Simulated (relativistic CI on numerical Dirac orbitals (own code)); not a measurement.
What each ingredient does to the levels of Lv⁶⁷⁺

Base calculation: Dirac-Coulomb-Breit CI, orbitals from a KLI potential per configuration, model QED (radiative potential, 1s self-energy scaled to tabulated hydrogen-like ionisation energies up to Z = 110 and extrapolated), unscaled Slater integrals.

Configurations in the expansion (outside the closed core [Ar] 3d10): 4s2 4p6 4d10 4f3, 4s2 4p6 4d9 4f4, 4s2 4p6 4d10 4f2 5s, 4s2 4p5 4d10 4f4, 4s2 4p6 4d10 4f 5s2, 4s2 4p6 4d10 4f2 5p, 4s2 4p6 4d9 4f3 5s, 4s 4p6 4d10 4f4, 4s2 4p6 4d10 4f 5s 5p, 4s2 4p6 4d9 4f2 5s2, 4s2 4p6 4d10 4f2 5d, 4s2 4p6 4d10 4f2 6s, 4s 4p6 4d10 4f2 5s2. Levels of other configurations are missing.

Variants: (1) configuration mixing switched off. Shifts of the energy above 4s2 4p6 4d10 4f3 4I°_9/2, in cm⁻¹, for the lowest level and the first level of each name with at least 55 % of one term (blank where a level changes its place among those of its configuration and J or its character, or is not in the variant):

```
                    Level     Base   Δ(1)
 4s2 4p6 4d10 4f3 4I°_9/2        0      0
4s2 4p6 4d10 4f3 4I°_11/2   413863   -405
4s2 4p6 4d10 4f3 2K°_13/2   492613   +193
 4s2 4p6 4d10 4f3 4F°_5/2   496394  +1945
4s2 4p6 4d10 4f3 2L°_15/2   531893   +910
 4s2 4p6 4d10 4f3 4D°_1/2   568193  +2942
4s2 4p6 4d10 4f3 4I°_13/2   860021   -397
4s2 4p6 4d10 4f3 2H°_11/2   922361  +1092
 4s2 4p6 4d10 4f3 4G°_9/2   968117  +2530
 4s2 4p6 4d10 4f3 2D°_5/2   968261  +1636
 4s2 4p6 4d10 4f3 2P°_1/2   991874  +1795
4s2 4p6 4d10 4f3 2I°_13/2   994089   +910
4s2 4p6 4d10 4f3 2L°_17/2  1003011  +1527
```

At this charge energies of transitions that change n are usually good to better than 1 %, and those within a shell (Δn = 0) to a few per cent.

Ionisation energy from the two ground configurations alone: base 4656.52 eV.

LS names give the leading component of a level, which can be under half, so a name can repeat, a term be missing and a line seem to break the LS rules.

Timing: of two timed runs behind this, the shorter needed 1.3 s of wall time and the longer 1.4 s, on one thread (processor not recorded).
